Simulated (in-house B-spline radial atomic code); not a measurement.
Checks on a self-consistent run for Rn³⁺, [Ar] (3d3/2)4 (3d5/2)5 4s2 4p6 4d10 4f14 5s2 5p6 5d10 6s2 6p4. Computed with a radial B-spline atomic code at the basis-set limit: Dirac-Hartree-Fock, average of the jj configuration, Fermi nucleus of rms radius 5.6915 fm.

```json
{"orbital": "1s1/2", "q": "2", "ε (Eh)": "-3646.25365", "<1/r>": "109.169", "<r²>": "0.000315318", "small-component weight": "0.10894"}
{"orbital": "2s1/2", "q": "2", "ε (Eh)": "-673.83964", "<1/r>": "27.2519", "<r²>": "0.00468971", "small-component weight": "0.025388"}
{"orbital": "2p1/2", "q": "2", "ε (Eh)": "-647.50371", "<1/r>": "27.1549", "<r²>": "0.00328432", "small-component weight": "0.025448"}
{"orbital": "2p3/2", "q": "4", "ε (Eh)": "-546.07408", "<1/r>": "21.083", "<r²>": "0.00444987", "small-component weight": "0.022086"}
{"orbital": "3s1/2", "q": "2", "ε (Eh)": "-170.57257", "<1/r>": "10.0185", "<r²>": "0.0301156", "small-component weight": "0.0086908"}
{"orbital": "3p1/2", "q": "2", "ε (Eh)": "-158.85445", "<1/r>": "9.91845", "<r²>": "0.0272731", "small-component weight": "0.0086295"}
{"orbital": "3p3/2", "q": "4", "ε (Eh)": "-135.27685", "<1/r>": "8.3184", "<r²>": "0.0334109", "small-component weight": "0.0076489"}
{"orbital": "3d3/2", "q": "4", "ε (Eh)": "-116.69802", "<1/r>": "8.20755", "<r²>": "0.0252833", "small-component weight": "0.0075149"}
{"orbital": "3d5/2", "q": "5", "ε (Eh)": "-111.77054", "<1/r>": "7.83203", "<r²>": "0.0273271", "small-component weight": "0.0072041"}
{"orbital": "4s1/2", "q": "2", "ε (Eh)": "-43.72519", "<1/r>": "4.28115", "<r²>": "0.141172", "small-component weight": "0.0030669"}
{"orbital": "4p1/2", "q": "2", "ε (Eh)": "-38.45109", "<1/r>": "4.1737", "<r²>": "0.142032", "small-component weight": "0.0029724"}
{"orbital": "4p3/2", "q": "4", "ε (Eh)": "-32.41028", "<1/r>": "3.64117", "<r²>": "0.169657", "small-component weight": "0.0026234"}
{"orbital": "4d3/2", "q": "4", "ε (Eh)": "-23.88197", "<1/r>": "3.45644", "<r²>": "0.171629", "small-component weight": "0.0024197"}
{"orbital": "4d5/2", "q": "6", "ε (Eh)": "-22.70064", "<1/r>": "3.3608", "<r²>": "0.180804", "small-component weight": "0.0023683"}
{"orbital": "4f5/2", "q": "6", "ε (Eh)": "-11.48388", "<1/r>": "3.04996", "<r²>": "0.181318", "small-component weight": "0.0019878"}
{"orbital": "4f7/2", "q": "8", "ε (Eh)": "-11.14888", "<1/r>": "2.99723", "<r²>": "0.187079", "small-component weight": "0.0019395"}
{"orbital": "5s1/2", "q": "2", "ε (Eh)": "-10.07019", "<1/r>": "1.82369", "<r²>": "0.650645", "small-component weight": "0.00087815"}
{"orbital": "5p1/2", "q": "2", "ε (Eh)": "-8.03644", "<1/r>": "1.71298", "<r²>": "0.723211", "small-component weight": "0.00079544"}
{"orbital": "5p3/2", "q": "4", "ε (Eh)": "-6.74092", "<1/r>": "1.52345", "<r²>": "0.866342", "small-component weight": "0.00068402"}
{"orbital": "5d3/2", "q": "4", "ε (Eh)": "-3.66897", "<1/r>": "1.2974", "<r²>": "1.1656", "small-component weight": "0.0005163"}
{"orbital": "5d5/2", "q": "6", "ε (Eh)": "-3.47553", "<1/r>": "1.254", "<r²>": "1.23927", "small-component weight": "0.00049177"}
{"orbital": "6s1/2", "q": "2", "ε (Eh)": "-2.23108", "<1/r>": "0.743409", "<r²>": "3.43068", "small-component weight": "0.00019155"}
{"orbital": "6p1/2", "q": "1.3333", "ε (Eh)": "-1.67000", "<1/r>": "0.660693", "<r²>": "4.28102", "small-component weight": "0.00015507"}
{"orbital": "6p3/2", "q": "2.6667", "ε (Eh)": "-1.46418", "<1/r>": "0.591577", "<r²>": "5.17012", "small-component weight": "0.00012849"}
```

Electron-electron repulsion V_ee = 8355.2683 hartree.

(1) What total energy follows from the eigenvalues?

(2) Does the Dirac virial theorem hold?

(3) What diamagnetic shielding (Lamb formula) and susceptibility (Langevin formula) do the radii give?

## Answers

(1) The eigenvalues count the repulsion twice, so E = Σqε - V_ee = -15138.216 - 8355.268 = -23493.484 hartree; the run printed -23493.484.

(2) For a point nucleus E = -2c²Σq·w, with w the small-component weight. Here Σq·w = 0.62515 and c = 137.0360, so the ratio E/(-2c²Σq·w) is 1.000610; the finite nucleus accounts for the departure from 1.

(3) σ = (α²/3)Σq<1/r> = 694.19/(3·137.036²) = 12322 ppm, and χ = -0.79199×10⁻⁶·Σq<r²> = -40.22×10⁻⁶ cm³/mol with Σq<r²> = 50.789 bohr². Both are non-relativistic formulas without the paramagnetism of open shells; for so heavy an element the full relativistic shielding is larger by tens of per cent and can be twice as large.

The run behind this needed 1.6 s on one thread (processor not recorded).
